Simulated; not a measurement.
Values are calculated unless marked as measured or tabulated.
Effect of the nuclear size on neutral californium, [Rn] 5f10 7s2. Code: a radial shooting solver on a logarithmic mesh with Libxc functionals. Model: Dirac Kohn-Sham, LDA (Slater exchange, Perdew-Wang correlation), spin-unpolarised, spherical densities, finite nucleus; open shells fill j = l - 1/2 first; Fermi nuclear charge, rms radius 5.84 fm. The rms radius is varied about that value; shifts are against it.

| rms radius (fm) | total energy shift (eV) | density at nucleus (e/bohr^3) | 1s1/2 shift (meV) | 2s1/2 shift (meV) | 6s1/2 shift (meV) | 6p1/2 shift (meV) | 7s1/2 shift (meV) | 5f7/2 shift (meV) | 7p1/2 (empty) shift (meV) |
|---|---|---|---|---|---|---|---|---|---|
| 4.967 | -183 | 1.138e+07 | -69300 | -12500 | -41.1 | 0.173 | -1.90 | 5.83 | 1.23 |
| 5.3994 | -93.8 | 1.078e+07 | -35600 | -6410 | -21.1 | 0.085 | -0.977 | 2.99 | 0.631 |
| 5.8435 | 0 | 1.023e+07 | 0.000 | 0.000 | 0.000 | 0.000 | 0.000 | 0.000 | 0.000 |
| 6.0246 | 39.0 | 1.003e+07 | 14800 | 2660 | 8.76 | -0.033 | 0.406 | -1.24 | -0.262 |
| 7.0706 | 272 | 9.021e+06 | 103000 | 18600 | 61.0 | -0.209 | 2.82 | -8.67 | -1.82 |

Slopes of the eigenvalues against <r^2> in GHz/fm^2, as finite differences over the two radii next to the reference (eigenvalue slopes, not the field-shift constants of lines): 1s1/2 1710000, 2s1/2 307000, 6s1/2 1010, 6p1/2 -4.03, 7s1/2 46.8, 5f7/2 -143, 7p1/2 (empty) -30.2.

Time and hardware: 5 timed runs behind this took 0.18 to 0.21 s of wall time each (median 0.18 s), on one thread (processor not recorded).
